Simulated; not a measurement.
Results at the PBE0-D4/def2-TZVP geometry: HOMO energy (PBE0/def2-TZVPP) -8.03 eV; size of the dipole moment (B3LYP/def2-TZVPP) 0.92 D; LUMO energy (PBE0/def2-TZVPP) -0.98 eV.

Each molecule was computed in one conformer, which needn't be the lowest.

(1) Which molecule gave them?
A. `[F][In]([Cl])[Cl]`
B. `C[Se][InH][Cl]`
C. `C[N](C)[In]([NH2])[OH]`
D. `C[CH2][In]([OH])[OH]`

## Answers

(1) D. The others give `[F][In]([Cl])[Cl]`: -9.64, 1.03, -3.01; `C[Se][InH][Cl]`: -6.99, 1.37, -1.60; `C[N](C)[In]([NH2])[OH]`: -6.02, 2.07, -1.02.

B3LYP here is the variant with VWN-RPA as its local correlation; programs differ in this.

Wall times of runs on species here: PBE0-D4/def2-TZVP vibrational analysis (4 runs), 41 s to 3.6 min each. They ran on 2 to 4 threads of AMD EPYC 7R13 or Arm Neoverse V1 (where recorded), plus one NVIDIA H100 GPU for one of the runs. Some shared hosts and GPUs; development build.
